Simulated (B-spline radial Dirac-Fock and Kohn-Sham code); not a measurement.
# Conversion-electron coefficients: Rg, 220 keV

Z = 111 (roentgenium), transition energy 220 keV. The computed values come from a radial atomic solver: a Dirac-Hartree-Slater potential of the neutral atom with a Latter tail (no hole, which puts coefficients of high multipoles low close above an edge), finite nucleus with surface currents. Subshells that would emit electrons below 1 keV are left out.

```csv
subshell,electron energy (keV),E2,E3,E5,M1,M2
K,32.63,0.102,0.0986,0.0483,10.6,20.2
L1,182.00,0.179,1.54,46.5,2.30,10.3
L2,182.91,1.15,13.2,519,0.466,1.79
L3,193.30,0.331,2.64,90.4,0.00446,1.32
M1,209.82,0.0568,0.563,22.2,0.572,2.89
M2,210.28,0.332,4.22,209,0.131,0.561
M3,212.79,0.105,0.866,32.4,0.00132,0.426
M4,213.54,0.00206,0.0346,36.8,7.96e-05,0.00975
M5,213.98,0.000551,0.0448,16.0,3.83e-05,0.000276
total,,2.46,25.6,1110,14.3,39.2
```

Q: For a pure E5 transition, what fraction of decays emits a photon?

A: 1/(1 + α) = 0.000896 with the total α = 1110; the total includes the outer subshells that are not listed.
